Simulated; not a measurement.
Reactions of F₂H₅NO₂Si₂, SMILES `O[Si](O)(F)N[SiH2]F`.

Calculated with an electronic-structure code (gas phase, PBE0-D4/def2-TZVP geometries, no zero-point term in ΔE). CBS: MP2 limit from def2 TZ/QZ plus the TZ coupled-cluster correction, frozen cores. This one scheme is used for every species. Each species was taken in one conformer, which may not be the lowest.

(1) Order these by ΔE at CCSD(T)/CBS, lowest first. (Best estimate.)
A. `O[Si](O)(F)N[SiH2]F` + `C=C[SiH2]O` → `C=C[SiH2]O[SiH2]F` + `N[Si](O)(O)F`
B. `O[Si](O)(F)N[SiH2]F` + HCl → `O[Si](O)(F)N[SiH2]Cl` + H–F
C. `O[Si](O)(F)N[SiH2]F` + NH₃ → `N[Si](O)(O)F` + `N[SiH2]F`
D. `O[Si](O)(F)N[SiH2]F` + SiH₄ → `O[Si](O)(F)[SiH3]` + `N[SiH2]F`
E. `O[Si](O)(F)N[SiH2]F` + `C#CO` → `C#CO[SiH2]F` + `N[Si](O)(O)F`

Largest T1 diagnostic: 0.013, for `C#CO`.

## Answers

(1) A (-54.5 kJ/mol), E (-28.0 kJ/mol), C (+7.3 kJ/mol), B (+41.7 kJ/mol), D (+91.5 kJ/mol).

Wall-clock times of runs on species here: PBE0-D4/def2-TZVP vibrational analysis (11 runs), 1.2 s to 4.3 min each. They ran on 2 to 4 threads of various AMD EPYC, Arm Neoverse and Intel Xeon processors (where recorded), plus one NVIDIA H100 GPU for one of the runs. Some shared hosts and GPUs; development build.
